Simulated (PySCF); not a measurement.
## Electric field gradients and quadrupole coupling constants

Species: Fe(PH3)(CO)4, C4H3FeO4P (singlet state).
Geometry (PBE0-D3(BJ)/def2-SVP, Å), atoms numbered from 1 in this order:
```
atom  x, y, z in Å
Fe1    0.0021    0.0008   -0.4990
P2    -0.0125   -0.0255    1.7098
H3     0.6666    1.0008    2.4173
H4     0.5358   -1.1415    2.3943
H5    -1.2538    0.0435    2.3950
C6     0.0091    0.0255   -2.2676
O7     0.0149    0.0409   -3.4107
C8     1.7777   -0.0004   -0.4606
O9     2.9256    0.0019   -0.4371
C10   -0.8762    1.5446   -0.4449
O11   -1.4396    2.5442   -0.4029
C12   -0.8788   -1.5427   -0.4898
O13   -1.4403   -2.5443   -0.4816
```

Field gradients from the PBE0/pcSseg-1 (pcSseg-2 on Fe) density (PySCF, non-relativistic), principal values in atomic units, ordered |Vxx| ≤ |Vyy| ≤ |Vzz|:

```csv
atom,Vxx,Vyy,Vzz
O7,0.0756,0.0810,-0.1566
O9,-0.1032,-0.1800,0.2832
O11,-0.1065,-0.1796,0.2861
O13,-0.1058,-0.1800,0.2858
```

Find the asymmetry η = (Vxx − Vyy)/Vzz and the couplings χ = eQV/h (234.96 MHz × Q in barn × V in au), with Q(17O) = −0.0256 b.

| atom | environment | nucleus | η | χzz (MHz) | χxx (MHz) | χyy (MHz) |
| --- | --- | --- | --- | --- | --- | --- |
| O7 | oxygen bonded to C | 17O | 0.04 | 0.942 | -0.454 | -0.487 |
| O9 | oxygen bonded to C | 17O | 0.27 | -1.704 | 0.621 | 1.083 |
| O11 | oxygen bonded to C | 17O | 0.26 | -1.721 | 0.641 | 1.080 |
| O13 | oxygen bonded to C | 17O | 0.26 | -1.719 | 0.636 | 1.082 |

The gradient is axial or nearly so (η below 0.05) at O7. The tensor is traceless: Vxx + Vyy + Vzz = 0.

What is Vzz at O9 in SI units (1 au = 9.71736 × 10²¹ V/m²)?

0.2832 au = 2.752 × 10²¹ V/m².

What couplings would deuterons (Q(2H) = 0.00286 b) have in place of the hydrogens, at this geometry?

| atom | bonded to | bond length (Å) | Vzz (au) | η | χzz (kHz) |
| --- | --- | --- | --- | --- | --- |
| H3 | P2 | 1.420 | 0.1699 | 0.04 | 114 |
| H4 | P2 | 1.419 | 0.1701 | 0.04 | 114 |
| H5 | P2 | 1.420 | 0.1699 | 0.04 | 114 |

Geometry: PBE0-D3(BJ)/def2-SVP; no solvent, vibrations or thermal averaging. The small basis limits the accuracy of the gradients.

These values come from a run that also computed NMR shieldings. Time: 73 s (with the writing of density and orbital grids); peak memory 1.3 GiB. Hardware: one thread of an Arm Neoverse V2, no GPU (shared host).
